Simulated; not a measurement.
Results of a calculation; reference values are marked as such.
Problem. The table gives one normalised radial function P(r) = r R(r) of Rf in [Rn] 5f14 6d2 7s2 (r in bohr). Code: a radial shooting solver on a logarithmic mesh with Libxc functionals. Model: scalar-relativistic Kohn-Sham, PBE, spin-polarised, spherical densities, point nucleus; open shells are filled with parallel spins first (spin-orbit coupling, left out, can overturn this in heavy ions).

r           P
0.001558   0.0017
0.002579   0.0036
0.00427    0.0076
0.007011   0.0150
0.01161    0.0271
0.01921    0.0402
0.03155    0.0379
0.05222   -0.0045
0.08645   -0.0569
0.142     -0.0008
0.235      0.0781
0.389     -0.0733
0.6388    -0.0442
1.057      0.1883
1.75       0.0185
2.874     -0.3534
4.758     -0.4611
7.876     -0.2590
12.93     -0.0593

Which n and l does it have? It may be an empty orbital.

Solution. n = 7, l = 1: the number of nodes gives n - l - 1 = 5, the rise at small r (about r^(l+1), flatter next to the nucleus through relativity) gives l, and the extent must fit the shell. The curve is that of 7p up; the table hardly tells the two spins apart. 7p up (empty): eigenvalue -1.361 eV, 5 radial nodes at r = 0.0503, 0.142, 0.321, 0.695, 1.79 bohr, <r> = 5.34 bohr, 90 % of the charge inside 8.20 bohr.

The run behind this took 0.44 s of wall time on one thread (processor not recorded).
